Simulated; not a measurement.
Species: NO2, charge 0, multiplicity 2. 
Coordinates optimised at B3LYP-D3(BJ)/def2-TZVP:
```
N
O 1 1.1906
O 1 1.1906 2 134.41
```
Charge 0, spin multiplicity 2.

Basis-set convergence of Hartree-Fock and CCSD(T) correlation energies (hartree) with the program. Correlated levels leave the core frozen; radicals and triplets are spin-unrestricted; no spin-orbit term is included. No relativistic terms.

 The program attaches cautions to coupled-cluster runs of this state: large difference.

| basis | functions | E(HF) | E(corr, CCSD(T)) |
|---|---|---|---|
| cc-pVDZ | 42 | -204.04908 | -0.55459 |
| cc-pVTZ | 90 | -204.11090 | -0.68914 |
| cc-pVQZ | 165 | ___ | ___ |

**Question.** Fill in the missing entries.

**Answer.** 
- cc-pVQZ, E(HF): -204.12679
- cc-pVQZ, E(corr, CCSD(T)): -0.73573
